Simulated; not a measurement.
Reactions of `C=[CH][GaH2]`.

Isolated molecules relaxed with PBE0-D4/def2-TZVP; ΔE leaves out vibrations. CBS: MP2 limit from def2 TZ/QZ plus the TZ coupled-cluster correction, frozen cores. This one scheme is used for every species, atoms too. DFT in def2-TZVPP. No spin–orbit coupling; open shells (•) take unrestricted orbitals. Spin–orbit coupling would lower the free atoms: a little for C; clearly for Ga. Elements past krypton have def2 core potentials. Bonds to Ga, Ge, I are less sure, by a few kJ/mol each and by 10 to 20 or more in all where they break to atoms, as the def2 sets lack core-valence functions. Scalar relativity is left out up to krypton. Each species was taken in one conformer, which may not be the lowest. Close contacts that the SMILES don't draw, and that count in the energies: Ga···N 2.54 Å in `C[CH](N)[GaH2]`; Ga···I 3.02 Å in `FC(I)[CH2][GaH2]`.

```
                                                                   reaction  CCSD/CBS(def2) (kJ/mol)  r2SCAN-D4 (kJ/mol)  CCSD(T)/CBS(def2) (kJ/mol)
      `C=[CH][GaH2]` + `CN[SiH2][AlH2]` → `CN[SiH2][GaH2]` + `C=[CH][AlH2]`                      -31                 -33                         -30
                                       `C=[CH][GaH2]` → `[CH2]1[CH2][GaH]1`                       85                  75                          82
                          `C=[CH][GaH2]` + `CCN` → `C[CH](N)[GaH2]` + `C=C`                       32                  24                          28
`C=[CH][GaH2]` + `O[SiH](F)[NH][GeH3]` → `C=[CH][GaH][GeH3]` + `N[SiH](O)F`                      -35                 -38                         -36
                                         `C=[CH][GaH2]` → 2 C• + Ga• + 5 H•                     2681                2719                        2717
                     `C=[CH][GaH2]` + `CC(F)I` → `FC(I)[CH2][GaH2]` + `C=C`                        3                  -4                          -1
         `C=[CH][GaH2]` + `O[SiH2]N[SiH3]` → `C=C[SiH2]N[SiH2]O` + `[GaH3]`                        0                  -7                           0
```

Largest T1 diagnostic: 0.014, for `C[CH](N)[GaH2]`.

Wall times of runs on species here (4 to 15 atoms): PBE0-D4/def2-TZVPP single point (16 runs), 0.5 to 7.5 s each on 2 to 4 threads, plus one NVIDIA H100 GPU for one of the runs; PBE0-D4/def2-TZVP vibrational analysis (13 runs), 12 s to 2.4 min each on 2 to 4 threads, plus one NVIDIA H100 GPU for 4 of the runs. They ran on various AMD EPYC, Arm Neoverse and Intel Xeon processors (where recorded). Some hosts and some GPUs were shared, so the times are rough. The program was a development build.
